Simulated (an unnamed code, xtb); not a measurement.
GFN2-xTB against PBE0-D3(BJ) for C3H3F (SMILES C#CCF), multiplicity 1. Each level is taken at its own relaxed geometries (xtb for GFN2-xTB; the unnamed code for the rest; where no basis is named, def2-TZVP; correlated levels with the program's default frozen cores; DFT functionals carry a dispersion term only where D3 is named).

The structure compared is the lowest at PBE0-D3(BJ) among those that both levels reach and that pass the checks made (modes over 15 cm⁻¹, clear bonding, no singlet with degenerate open orbitals and, where defined, T1 under 0.022 for singlets or 0.03 for open shells and <S²> within 0.1 of the pure value). Its geometry at PBE0-D3(BJ):

```xyz
7

C      1.6999     0.0000    -0.2249
C      0.5134     0.0000    -0.0525
C     -0.9196     0.0000     0.1790
F     -1.6218     0.0000    -1.0090
H      2.7526     0.0000    -0.3832
H     -1.2123    -0.8895     0.7453
H     -1.2123     0.8895     0.7453
```
Charge 0, spin multiplicity 1.

```json
[
 {"quantity": "shortest C–C bond (Å)", "GFN2-xTB": "1.196", "PBE0-D3(BJ)": "1.199", "MP2": "1.214", "GFN2-xTB − PBE0-D3(BJ)": "-0.003"},
 {"quantity": "longest C–C bond (Å)", "GFN2-xTB": "1.449", "PBE0-D3(BJ)": "1.452", "MP2": "1.458", "GFN2-xTB − PBE0-D3(BJ)": "-0.002"},
 {"quantity": "mean C–H bond (Å)", "GFN2-xTB": "1.081", "PBE0-D3(BJ)": "1.084", "MP2": "1.082", "GFN2-xTB − PBE0-D3(BJ)": "-0.003"},
 {"quantity": "mean F–C bond (Å)", "GFN2-xTB": "1.377", "PBE0-D3(BJ)": "1.380", "MP2": "1.387", "GFN2-xTB − PBE0-D3(BJ)": "-0.003"},
 {"quantity": "highest mode (cm⁻¹)", "GFN2-xTB": "3397", "PBE0-D3(BJ)": "3482", "MP2": "3483", "GFN2-xTB − PBE0-D3(BJ)": "-84"},
 {"quantity": "harmonic zero-point energy (kcal/mol)", "GFN2-xTB": "29.55", "PBE0-D3(BJ)": "30.89", "MP2": "30.84", "GFN2-xTB − PBE0-D3(BJ)": "-1.35"}
]
```

The ab initio and DFT runs are restricted. MP2 started from a stationary point reached with PBE0-D3(BJ)/def2-TZVP. Only some starts were tried; other isomers or loose complexes may lie lower. Modes are matched by rank, not by symmetry. 

PBE0-D3(BJ) is itself an approximate functional, so these are differences between two approximations. Differences are taken before rounding.
Bonds are judged by distance (1.2 times the sum of covalent radii, 1.32 for bridging hydrogen, 1.5 where pieces are held stiffly; atoms across a flat four-ring of two O, N, S or halogen bridges, and doubly bridged s-block atoms, are not joined).
